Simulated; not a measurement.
Values are calculated unless marked as measured or tabulated.
Polarisability of the polonium ion Po+, [Hg] 6p3, at imaginary frequency. Level of theory: non-relativistic Kohn-Sham, LB94 model potential, spin-unpolarised, spherical densities, point nucleus; relativity is left out, which matters for an element this heavy (a radial shooting solver on a logarithmic mesh with Libxc functionals). Response by self-consistent Sternheimer equations with the Hartree and adiabatic LDA kernel.

| w (hartree) | alpha1(iw) (bohr^3) |
|---|---|
| 0.00266 | 26.56 |
| 0.0143 | 26.53 |
| 0.0360 | 26.38 |
| 0.0697 | 25.89 |
| 0.118 | 24.72 |
| 0.186 | 22.48 |
| 0.280 | 18.97 |
| 0.413 | 14.57 |
| 0.605 | 10.18 |
| 0.892 | 6.597 |
| 1.35 | 4.049 |
| 2.12 | 2.327 |
| 3.59 | 1.158 |
| 6.94 | 0.4341 |
| 17.5 | 0.1036 |

Static values: alpha1 = 26.56 bohr^3 (3.936 angstrom^3; uncoupled 45.62).

Time and hardware: the run behind this took 0.75 s of wall time on one thread (processor not recorded).
